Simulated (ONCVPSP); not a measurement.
# Ranking ONCV potentials for actinium (Ac)

All share these settings but for the change named:

```
Element                 : actinium
Generator               : ONCVPSP 4.0.1
Type                    : optimised norm-conserving Vanderbilt (ONCV)
Functional              : PBE
Relativity              : scalar-relativistic
Frozen core             : [Xe] 4f14 5d10
Valence charge          : 11
Reference configuration : 6s2 6p6 6d1 7s1.75 7p0.25
Partial waves           : 6s+7s: rc 2.95 bohr, ncon 4, nbas 8, qcut 4 1/bohr, 2 projectors; 6p+7p: rc 3.35 bohr, ncon 5, nbas 9, qcut 4.8 1/bohr, 2 projectors; 6d: rc 4.00 bohr, ncon 4, nbas 9, qcut 4.3 1/bohr, 2 projectors, debl 1.2 Ha; f scattering state at 0.1 Ha: rc 3.45 bohr, ncon 4, nbas 7, qcut 3.8 1/bohr, 2 projectors, debl 3.8 Ha
Local potential         : polynomial inside 2.55 bohr (lpopt 5, dvloc0 0 Ha)
Core correction         : polynomial model core, fcfact 0.65
```

In the f channel the program set the typed energies aside and used -0.010, 3.790 Ha.

Test errors are all-electron minus pseudo excitation energies from the reference, over 6s2 6p6 6d1 7s2 7p0; 6s2 6p6 6d1 7s1 7p0; 6s2 6p6 6d1 7s0 7p0; 6s2 6p6 6d0 7s2 7p1. None of these files shows a bound ghost.

The base gives 12.9 meV.

Of 7 variants that were run, those that failed, showed a ghost or another fault, or gave nearly equal values are left out.

A variant can come out equal or close to the base, since the largest error may sit in a test that the change hardly touches while other tests move.

Problem. Rank these variants by their largest absolute test error, smallest first.
A. fully relativistic
B. functional LDA (Perdew-Zunger)
C. s: rc 4.06

Solution. A (8.5 meV), B (12.9 meV), C (18.0 meV).

Time and hardware: 4 timed runs behind this took 5.6 to 9.9 s of wall time each, on one thread (processor not recorded).
